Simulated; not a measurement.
Input and output for C₂H₄AlF₃O (`FC(F)(F)C[O][AlH2]`).

```yaml
crystal:
  periodic: [false, false, false]
  atoms:
    - {symbol: F, position_ang: [0.779035, -0.753727, 1.857392]}
    - {symbol: C, position_ang: [0.002688, -0.935435, 0.801415]}
    - {symbol: F, position_ang: [-0.585271, -2.115324, 0.905812]}
    - {symbol: F, position_ang: [0.871735, -1.023507, -0.288240]}
    - {symbol: C, position_ang: [-0.954607, 0.211454, 0.532797]}
    - {symbol: O, position_ang: [-0.250883, 1.271998, 0.004102]}
    - {symbol: Al, position_ang: [0.843939, 0.975804, -1.310510]}
    - {symbol: H, position_ang: [-1.733237, -0.177455, -0.139974]}
    - {symbol: H, position_ang: [-1.427699, 0.474982, 1.485319]}
    - {symbol: H, position_ang: [2.295129, 1.572855, -1.163049]}
    - {symbol: H, position_ang: [0.224275, 0.441456, -2.664362]}
basis:
  gaussian: {orbitals: def2-mTZVPP}
hamiltonian: {xc: {name: r2SCAN50}, dispersion: d3bjatm}
scf: {lower_state_search: full}
```

```sh
$ dft run in.yaml --threads 4 --pin off --events-out ev --progress --plain --max-ram 11315MiB
```

Shortened log:

```
Functional definition: r2SCAN50
1725 factors; their error is unknown
mean field evaluation 1: about -18925.2232 eV, gradient 5.5e1 eV
mean field evaluation 2: about -18924.2006 eV, gradient 6.1e1 eV
mean field evaluation 4: about -18930.1135 eV, gradient 2.4e0 eV
mean field evaluation 8: about -18930.1262 eV, gradient 2.3e-2 eV
mean field evaluation 16: about -18930.3077 eV, gradient 5.2e-5 eV
mean field -18930.30768560 eV, -695.6759760224 hartree, gradient 5.2e-5 eV, S^2 0.000000; 0 other end points of the search recorded, 0 dependent functions left out
reference -18930.30769338 eV, -695.6759763083 hartree; 32, 32 occupied and 144, 144 virtual orbitals, 1725 factors
Total energy: -18930.38311784 eV, -695.6787481062 hartree
```

It took 4.2 s on 4 threads of an Arm Neoverse V1 on a shared host, with 0.44 GiB of host memory at the peak.
